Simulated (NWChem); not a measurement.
System: C2H6BF3O; SMILES of its parts O(C)C.FB(F)F

```xyz
13

B      0.0200     0.8428     0.0000
F      1.3774     0.8472     0.0000
F     -0.5586     1.2614     1.1479
F     -0.5586     1.2614    -1.1479
C     -0.0074    -1.5037     1.1981
O     -0.3448    -0.8128     0.0000
C     -0.0074    -1.5037    -1.1981
H      1.0814    -1.6582     1.2570
H     -0.3441    -0.8724     2.0267
H     -0.5348    -2.4681     1.2143
H     -0.5348    -2.4681    -1.2143
H      1.0814    -1.6582    -1.2570
H     -0.3441    -0.8724    -2.0267
```
Atoms are numbered in this order, from 1.

All runs: NWChem. Coordinates come from a PBE0/def2-SVP optimisation. Level MN15/def2-SVP: energy and gradient on several grids; changes count from the extra-fine grid, which is no exact limit either.

```csv
grid,size of the energy change (μHa),largest change of a gradient component (μHa/bohr),"time, medium = 1 (rough)"
xcoarse,100000,3000,about 1
coarse,3000,200,about 1
medium,30,90,about 1
fine,< 10,< 30,about 1
xfine,< 10,< 30,3
```
